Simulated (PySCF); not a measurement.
**Potential energy of AtO along the bond**

Set-up: PySCF, scalar-relativistic core potentials, basis sets At cc-pVDZ-PP with ECP60, O cc-pVDZ. Energies in eV from At + O in their ground configurations at the same level. State: ²Π (doublet), unpaired electrons π ↑.

Curves on a restricted Hartree–Fock reference rise too fast on stretching and do not dissociate correctly.

| R (Å) | PW91 | BHandHLYP | ROHF-CCSD |
| --- | --- | --- | --- |
| 1.765 | -1.304 | 0.082 |  |
| 1.847 | -2.039 | -0.626 | -0.496 |
| 1.929 | -2.435 | -1.014 | -0.923 |
| 1.990 | -2.575 | -1.157 | -1.090 |
| 2.052 | -2.616 | -1.207 | -1.164 |
| 2.114 | -2.583 | -1.188 | -1.168 |
| 2.196 | -2.460 | -1.088 | -1.096 |
| 2.298 | -2.224 | -0.907 | -0.930 |
| 2.421 | -1.882 | -0.694 | -0.676 |
| 2.586 | -1.410 | -0.474 |  |

Problem. Put a parabola through the three lowest points of the PW91 curve and estimate Re, k and ωe (reduced mass 14.86 u; 1 eV/Å² = 0.16022 mdyn/Å; ωe = 1302.8·√(k/μ) cm⁻¹).

Solution. Through R = 1.99, 2.052, 2.114 Å the second-order coefficient is 9.63 eV/Å², so Re ≈ 2.055 Å, k ≈ 3.08 mdyn/Å and ωe ≈ 594 cm⁻¹. A polynomial fit of higher order to the unrounded PW91 energies gives Re = 2.053 Å, k = 3.06 mdyn/Å, ωe = 592 cm⁻¹; anharmonicity and rounding make the difference.

The higher-order fit for each curve: PW91: Re = 2.053 Å, ωe = 592 cm⁻¹, De = 2.62 eV; BHandHLYP: Re = 2.063 Å, ωe = 563 cm⁻¹, De = 1.21 eV; ROHF-CCSD: Re = 2.086 Å, ωe = 531 cm⁻¹, De = 1.17 eV.

Correlated steps freeze 5 core orbitals. Correlated levels converge slowly with the basis: in double zeta they bind strong bonds too weakly, by up to about 1 eV, and carry superposition errors of some tenths. ⟨S²⟩ of the unrestricted solution departs from its pure value on part of the curve, where spin states mix. Spin–orbit coupling is left out, which matters for elements this heavy, above all for dissociation energies. The state was picked by a PBE0 search and need not be the measured ground state.
